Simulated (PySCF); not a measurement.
A side-by-side comparison of computed properties.

First species: C₄H₄Se₂.
SMILES: `C1=C[Se]C=C[Se]1`

Second species: cis-1,3-dimethylcyclohexane, C8H16.
SMILES: `C[C@@H]1CCC[C@H](C)C1`

Levels: CAM-B3LYP/def2-SVPD for HOMO energy, LUMO energy, HOMO–LUMO gap and static isotropic polarisability; TDDFT CAM-B3LYP/def2-SVPD for lowest singlet excitation; TDA CAM-B3LYP/def2-SVPD for lowest triplet excitation (Tamm–Dancoff); ΔSCF CAM-B3LYP/def2-SVPD for vertical ionisation energy. Geometries: PBE0-D3(BJ)/def2-SVP. Each species is one conformer at its optimised geometry, gas phase, non-relativistic unless stated; the electronic structure was computed with PySCF and density fitting.

Values for the first species:

```
HOMO energy                              : -7.14 eV
LUMO energy                              : 0.14 eV
HOMO–LUMO gap                            : 7.28 eV
Lowest singlet excitation                : 3.91 eV
Lowest triplet excitation (Tamm–Dancoff) : 3.35 eV
Static isotropic polarisability          : 95.9 au
Vertical ionisation energy               : 7.93 eV
```

Estimate the same properties for the second species, and the change in each.

| property | first | second | second less first |
| --- | --- | --- | --- |
| HOMO energy | -7.14 eV | -9.63 eV | -2.49 eV |
| LUMO energy | 0.14 eV | 1.47 eV | +1.33 eV |
| HOMO–LUMO gap | 7.28 eV | 11.10 eV | +3.82 eV |
| lowest singlet excitation | 3.91 eV | 8.35 eV | +4.44 eV |
| lowest triplet excitation (Tamm–Dancoff) | 3.35 eV | 8.16 eV | +4.81 eV |
| static isotropic polarisability | 95.9 au | 94.3 au | -1.6 au |
| vertical ionisation energy | 7.93 eV | 10.29 eV | +2.36 eV |

On the first: The vertical singlet–triplet gap S1 − T1 is 0.56 eV (TDDFT singlet less Tamm–Dancoff triplet; S1: HOMO→LUMO, weight 0.96; T1: HOMO→LUMO, weight 0.81). The polarisability is 14.21 Å³ as a volume (1 au = 0.148185 Å³), or 1.00 au for each of the 96 electrons. The calculation is non-relativistic and has no spin–orbit coupling, an omission that weighs most on selenium.

On the second: No computed singlet falls in the visible range (750 to 380 nm, 1.65 to 3.26 eV); S1 lies 5.09 eV above its blue end. The vertical singlet–triplet gap S1 − T1 is 0.19 eV (TDDFT singlet less Tamm–Dancoff triplet; S1: HOMO→LUMO, weight 0.84; T1: HOMO→LUMO, weight 0.82).

Run times: of two timed runs behind this (TDDFT CAM-B3LYP/def2-SVPD; inputs of 10 to 24 atoms), the shorter took 67 s of wall time and the longer 8 min, on one thread (processor not recorded).
